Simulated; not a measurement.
Results of a calculation; reference values are marked as such.
Species: Pu+. Configuration: [Rn] 5f6 7s1.

Level of theory: Dirac Kohn-Sham, PBE, spin-unpolarised, spherical densities, finite nucleus; open shells fill j = l - 1/2 first; Fermi nuclear charge, rms radius 5.8948 fm (a radial shooting solver on a logarithmic mesh with Libxc functionals).

Energy parts (eV):
part                       energy
total                  -807349.57
kinetic                 998814.54
electron-nucleus      -2092571.32
Hartree                 299959.47
exchange-correlation    -13552.26

Orbitals (lengths in bohr, moments of r in powers of bohr; r(90%) holds 90 % of the orbital's charge):
orbital  occ.  eigenvalue (eV)  r(90%)
1s1/2       2        -121874.2  0.0246
2s1/2       2        -22952.93  0.0867
2p1/2       2        -22176.24  0.0749
2p3/2       4        -17915.41  0.0888
3s1/2       2        -5836.887   0.211
3p1/2       2        -5477.159   0.202
3p3/2       4        -4489.910   0.229
3d3/2       4        -3914.435   0.204
3d5/2       6        -3716.473   0.211
4s1/2       2        -1508.304   0.443
4p1/2       2        -1343.899   0.445
4p3/2       4        -1083.729   0.497
4d3/2       4        -820.5589   0.503
4d5/2       6        -773.0166   0.518
4f5/2       6        -426.8011   0.523
4f7/2       8        -414.1813   0.530
5s1/2       2        -340.3731   0.904
5p1/2       2        -275.3186   0.945
5p3/2       4        -212.2323    1.06
5d3/2       4        -116.5678    1.21
5d5/2       6        -107.1967    1.25
5f5/2       6          -8.2119    2.32
5f7/2       0          -7.2088    2.45
6s1/2       2         -54.5079    2.03
6p1/2       2         -35.8350    2.31
6p3/2       4         -26.0331    2.69
6d3/2       0          -7.0786    4.68
6d5/2       0          -6.5476    4.96
7s1/2       1          -8.8817    5.48
7p1/2       0          -5.7429    6.84
7p3/2       0          -4.8463    7.70

The highest occupied level is 5f5/2 at -8.212 eV. For comparison, the ionisation energy in NIST's Atomic Spectra Database is 11.5 eV (semi-empirical). In exact Kohn-Sham theory the highest level is minus the ionisation energy, but local and semilocal functionals leave it too shallow, through self-interaction and a potential that decays too fast; potentials with the right tail come closer. Summed over all electrons, <r^2> = 74.15 bohr^2, which gives a Langevin (diamagnetic) susceptibility term of -58.7 x 10^-6 cm^3/mol. The density falls to 0.001 e/bohr^3 at r = 4.58 bohr.

Beside tabulated values, note that spin-unpolarised runs miss the spin-polarisation part of the exchange energy of open shells.

The calculation behind this took 0.17 s (wall time) on one thread (processor not recorded).
